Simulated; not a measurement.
Reactions of CH$_{6}$F$_{2}$Si$_{2}$ (`C[SiH](F)[SiH2]F`).

Program: an electronic-structure code. Geometries: PBE0-D4/def2-TZVP. ΔE: electronic, gas phase. CBS: MP2 limit from def2 TZ/QZ plus the TZ coupled-cluster correction, frozen cores. This one scheme is used for every species. DFT in def2-TZVPP. Each species was taken in one conformer, which may not be the lowest.

```csv
reaction,PBE-D4 (kJ/mol),HF/CBS(def2) (kJ/mol),CCSD/CBS(def2) (kJ/mol)
`C[SiH](F)[SiH2]F` + H₂O → `O[SiH](F)[SiH2]F` + CH₄,-100,-121,-105
`C[SiH](F)[SiH2]F` + CH₃NH₂ → `CN[SiH](C)F` + `F[SiH3]`,-73,-103,-95
`C[SiH](F)[SiH2]F` + CH₄ → `C[SiH2][SiH](C)F` + H–F,117,154,128
`C[SiH](F)[SiH2]F` + CH₄ → `C[SiH](C)[SiH2]F` + H–F,126,163,136
`C[SiH](F)[SiH2]F` + ethylene → `C=C[SiH](F)[SiH2]F` + CH₄,-8,-3,-5
`C[SiH](F)[SiH2]F` + H₂S → `F[SiH2][SiH](F)S` + CH₄,-75,-63,-67
`C[SiH](F)[SiH2]F` + `CO[SiH2]S` → `CO[SiH2]S[SiH2]F` + `C[SiH2]F`,-80,-91,-92
`C[SiH](F)[SiH2]F` + `C=CCC=O` → `C=C[SiH](F)[SiH2]F` + `CCC=O`,12,7,10
`C[SiH](F)[SiH2]F` + H₂S → `C[SiH](F)[SiH2]S` + H–F,51,91,65
`C[SiH](F)[SiH2]F` + `[AlH2][SH]` → `F[SiH2][S][AlH2]` + `C[SiH2]F`,-78,-95,-92
```

(1) Give the CCSD(T)/CBS values in the same order. (An estimate is asked.)

Largest T1 diagnostic: 0.013, for `C=CCC=O`.

Results:

(1) The calculation gave: -104, -94, 124, 132, -6, -69, -93, 10, 60, -93 kJ/mol.

Wall times of runs on species here: PBE0-D4/def2-TZVP vibrational analysis (18 runs), 0.8 s to 6.3 min each. They ran on 2 to 4 threads of various AMD EPYC and Arm Neoverse processors (where recorded), plus one NVIDIA H100 GPU for one of the runs. Some shared hosts and GPUs; development build.
